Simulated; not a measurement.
Consider the redistribution: `[OH][Al]1[CH2][CH2]1` + `[NH2][InH][OH]` → `[NH2][Al]1[CH2][CH2]1` + `[OH][InH][OH]`.

Isolated molecules relaxed with PBE0-D4/def2-TZVP; ΔE leaves out vibrations. CCSD(T)/CBS adds triple-zeta CCSD(T) − MP2 to the extrapolated MP2 energy (def2 sets, frozen cores). Functionals use def2-TZVPP. B3LYP here is the variant with VWN-RPA as its local correlation; programs differ in this. HSE06 is defined as in plane-wave codes. def2 core potentials past Kr. For In outer-core shells are correlated without core-valence functions, which leaves a few kJ/mol of doubt a bond. Each species was taken in one conformer, which may not be the lowest.

(1) Is it downhill or uphill in electronic energy at CCSD(T)/CBS, and by how much? (An estimate is asked.)

(2) What do these levels give: HSE06-D4, BHLYP-D4, ωB97M-V, PBE, BLYP, PBE0, B3LYP, BHLYP, HF/def2-SVP, MP2/def2-SVP, MP2/def2-TZVPP, CCSD(T)/def2-TZVPP? (An estimate is asked.)

(3) What do rigid-rotor, harmonic-oscillator terms from PBE0-D4/def2-TZVP frequencies (298.15 K, 1 bar) make of the CCSD(T)/CBS value? (Estimate.)

Largest T1 diagnostic among the species: 0.017.

## Answers

(1) The program gave: Uphill: ΔE = +19.0 kJ/mol.

(2) The program gave: HSE06-D4 16.7, BHLYP-D4 19.4, ωB97M-V 17.8, PBE 13.8, BLYP 14.4, PBE0 16.8, B3LYP 16.8, BHLYP 19.2, HF/def2-SVP 15.4, MP2/def2-SVP 13.6, MP2/def2-TZVPP 21.8, CCSD(T)/def2-TZVPP 20.2 kJ/mol.

(3) The calculation gave: ΔZPE = +1.2 kJ/mol, ΔH = +19.8 kJ/mol, ΔS = -8 J/(mol·K), ΔG = +22.2 kJ/mol.

From BLYP to BHLYP (50 % exact exchange), in def2-TZVPP and without D4, ΔE moves by +4.8 kJ/mol. At CCSD(T), def2-SVP lies −5.4 kJ/mol from the extrapolated value and def2-TZVPP +1.2 kJ/mol. Leaving LDA and LC-ωPBE aside and taking each functional with its dispersion term where it has one, the values, not all of them listed here, spread over 6.4 kJ/mol, from revPBE-D4 to PBE-QIDH.

Wall-clock times of runs on species here (6 to 10 atoms): revPBE-D4/def2-TZVPP single point (4 runs), 1 to 3.3 s each; PBE0-D4/def2-TZVPP single point (4 runs), 1.3 to 2.8 s each; BHLYP-D4/def2-TZVPP single point (4 runs), 1.2 to 3 s each; B97M-V/def2-TZVPP single point (4 runs), 3.9 to 6.5 s each; PBE0-D4/def2-TZVP relaxation (4 runs), 12 to 28 s each; PBE0-D4/def2-TZVP vibrational analysis (4 runs), 52 s to 1.8 min each. They ran on 2 threads of various AMD EPYC and Intel Xeon processors (where recorded). Some hosts were shared, and the program was a development build.
